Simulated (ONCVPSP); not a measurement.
**Building the ONCV potential for lithium (PBE, non-relativistic).**

lithium (Li), optimised norm-conserving Vanderbilt (ONCV), made with ONCVPSP 4.0.1 (PBE, non-relativistic). Core [He], reference 2s1. Waves: 2s: rc 2.65 bohr, ncon 3, nbas 8, qcut 2.8 1/bohr, 2 projectors, debl 1.8 Ha; p scattering state at 0.11 Ha: rc 2.10 bohr, ncon 4, nbas 7, qcut 3.2 1/bohr, 2 projectors, debl 3.4 Ha; d scattering state at 0.17 Ha: rc 2.10 bohr, ncon 5, nbas 9, qcut 4.3 1/bohr, 2 projectors, debl 1.4 Ha. Local part: polynomial inside 1.95 bohr (lpopt 5, dvloc0 3 Ha). Core correction: none.

All-electron outer shells of the reference configuration (PBE, non-relativistic, ld1.x):

```json
{"shell": "1s", "level (eV)": "-51.85", "outermost node (bohr)": "–", "outermost maximum (bohr)": "0.36"}
{"shell": "2s", "level (eV)": "-2.87", "outermost node (bohr)": "0.83", "outermost maximum (bohr)": "3.12"}
```

Problem. Does the generator finish with these settings?

Solution. Yes, a potential is produced and its reference levels are reproduced.

Problem. Estimate the cutoffs (Ha) at which the residual kinetic energy of the hardest occupied pseudo-wave falls to 1 and 0.1 mHa per electron.

Solution. 2.0 Ha and 3.1 Ha. The cutoffs count occupied waves only; projector 2 of the p channel, the hardest unoccupied one, needs 34 Ha at the loose tolerance.

Problem. Does the potential have ghost states?

Solution. No bound ghost flagged; no localised positive-energy state flagged.

Its largest configuration-test error is +4.8 meV (2s0.5). 1 of 2 tests not solved or not reliable.

The ONCVPSP run behind this took 2.6 s of wall time on one thread (processor not recorded).
